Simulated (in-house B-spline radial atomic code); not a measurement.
Ionisation energies along the 19-electron series, configuration 1s2 2s2 2p6 3s2 3p6 3d3/2(1), as differences of self-consistent energies. Dirac energy differences include first-order Breit, QED and recoil terms. NIST's values go from ground level to ground level; the uncertainty of those that are theory runs from under 0.1 % in few-electron ions to several per cent in heavy many-electron ones. Computed with a B-spline radial code for spherical atoms: Dirac-Hartree-Fock, jj configuration that fills j = l - 1/2 first, finite nuclei.

For ions that NIST doesn't list, the configuration is carried over from the isoelectronic series.

| ion | configuration after | ionisation energy (eV) | IE/(q+1)² (eV) | -ε less Coulomb ΔSCF (eV) | Breit and QED recoil part (eV) | tabulated value (eV) | computed minus tabulated (eV) |
| --- | --- | --- | --- | --- | --- | --- | --- |
| Pu75+ | [Ne] 3s2 3p6 | 9704.6 | 1.6802 | 1.8393 | -9.8355 | 9700 | 5 |
| Am76+ | [Ne] 3s2 3p6 | 9959.0 | 1.6797 | 1.8427 | -10.233 | 9960 | -1 |
| Cm77+ | [Ne] 3s2 3p6 | 10216.9 | 1.6793 | 1.846 | -10.64 | 10220 | -3 |
| Bk78+ | [Ne] 3s2 3p6 | 10478.3 | 1.679 | 1.8493 | -11.06 | 10480 | -2 |
| Cf79+ | [Ne] 3s2 3p6 | ? | ? | ? | ? | ? | ? |
| Es80+ | [Ne] 3s2 3p6 | 11012.0 | 1.6784 | 1.8559 | -11.932 | 11010 | 2 |
| Fm81+ | [Ne] 3s2 3p6 | 11284.2 | 1.6782 | 1.8592 | -12.386 | 11280 | 4 |
| Md82+ | [Ne] 3s2 3p6 | 11560.0 | 1.678 | 1.8624 | -12.852 | 11560 | 0 |
| No83+ | [Ne] 3s2 3p6 | 11839.5 | 1.6779 | 1.8656 | -13.33 | 11840 | 0 |
| Lr84+ | [Ne] 3s2 3p6 | 12122.6 | 1.6779 | 1.8687 | -13.82 | 12120 | 3 |
| Rf85+ | [Ne] 3s2 3p6 | 12409.4 | 1.6778 | 1.8719 | -14.322 | 12410 | -1 |
| Db86+ | [Ne] 3s2 3p6 | 12699.8 | 1.6779 | 1.8749 | -14.838 | 12700 | 0 |
| Sg87+ | [Ne] 3s2 3p6 | 12993.9 | 1.6779 | 1.878 | -15.365 | 12990 | 4 |
| Bh88+ | [Ne] 3s2 3p6 | 13291.8 | 1.678 | 1.881 | -15.906 | 13300 | -8 |
| Hs89+ | [Ne] 3s2 3p6 | 13593.3 | 1.6782 | 1.8839 | -16.461 | 13600 | -7 |
| Mt90+ | [Ne] 3s2 3p6 | ? | ? | ? | ? | ? | ? |
| Ds91+ | [Ne] 3s2 3p6 | ? | ? | ? | ? | ? | ? |
| Rg92+ | [Ne] 3s2 3p6 | 14520.5 | 1.6789 | 1.8926 | -18.204 | - | - |
| Cn93+ | [Ne] 3s2 3p6 | 14837.0 | 1.6792 | 1.8953 | -18.811 | - | - |
| Fl95+ | [Ne] 3s2 3p6 | 15481.7 | 1.6799 | 1.9006 | -20.062 | - | - |
| Mc96+ | [Ne] 3s2 3p6 | 15809.7 | 1.6803 | 1.9032 | -20.706 | - | - |
| Lv97+ | [Ne] 3s2 3p6 | 16141.6 | 1.6807 | 1.9056 | -21.362 | - | - |
| Ts98+ | [Ne] 3s2 3p6 | 16477.4 | 1.6812 | 1.908 | -22.029 | - | - |
| Og99+ | [Ne] 3s2 3p6 | 16817.1 | 1.6817 | 1.9103 | -22.708 | - | - |

Q: Fill in the row of Cf79+.

A: ionisation energy (eV): 10743.4; IE/(q+1)² (eV): 1.6787; -ε less Coulomb ΔSCF (eV): 1.8526; Breit and QED recoil part (eV): -11.49; tabulated value (eV): 10740; computed minus tabulated (eV): 3.

Q: Fill in the row of Mt90+.

A: ionisation energy (eV): 13898.6; IE/(q+1)² (eV): 1.6784; -ε less Coulomb ΔSCF (eV): 1.8869; Breit and QED recoil part (eV): -17.029; tabulated value (eV): 13900; computed minus tabulated (eV): -1.

Q: Fill in the row of Ds91+.

A: ionisation energy (eV): 14207.6; IE/(q+1)² (eV): 1.6786; -ε less Coulomb ΔSCF (eV): 1.8898; Breit and QED recoil part (eV): -17.61; tabulated value (eV): 14200; computed minus tabulated (eV): 8.

Timing: 48 timed runs behind this took 0.18 to 0.7 s of wall time each (median 0.31 s), on one thread (processor not recorded).
